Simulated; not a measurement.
Initial-state core-level shifts of neutral astatine when its valence configuration changes from [Hg] 6p5. All-electron calculation, scalar-relativistic Kohn-Sham, PBE, spin-polarised, spherical densities, point nucleus; open shells are filled with parallel spins first (spin-orbit coupling, left out, can overturn this in heavy ions). Program: a radial shooting solver on a logarithmic mesh with Libxc functionals. Shifts are changes of the shell-averaged eigenvalues in eV (positive: less bound).

[
 {"valence": "[Xe] 4f14 5d9 6s2 6p6", "1s": "-6.717", "3s": "-6.815", "3p": "-6.811", "4p": "-6.622"},
 {"valence": "[Xe] 4f13 5d10 6s2 6p6", "1s": "-22.867", "3s": "-26.945", "3p": "-26.888", "4p": "-22.088"},
 {"valence": "[Xe] 4f14 5d9.5 6s2 6p5.5", "1s": "-3.353", "3s": "-3.402", "3p": "-3.400", "4p": "-3.309"},
 {"valence": "[Xe] 4f14 5d10 6s1 6p6", "1s": "-1.754", "3s": "-1.738", "3p": "-1.737", "4p": "-1.738"},
 {"valence": "[Xe] 4f14 5d10 6s1.5 6p5.5", "1s": "-0.882", "3s": "-0.874", "3p": "-0.874", "4p": "-0.874"}
]

Run times: 6 timed runs behind this needed 0.33 to 0.36 s of wall time each (median 0.34 s), on one thread (processor not recorded).
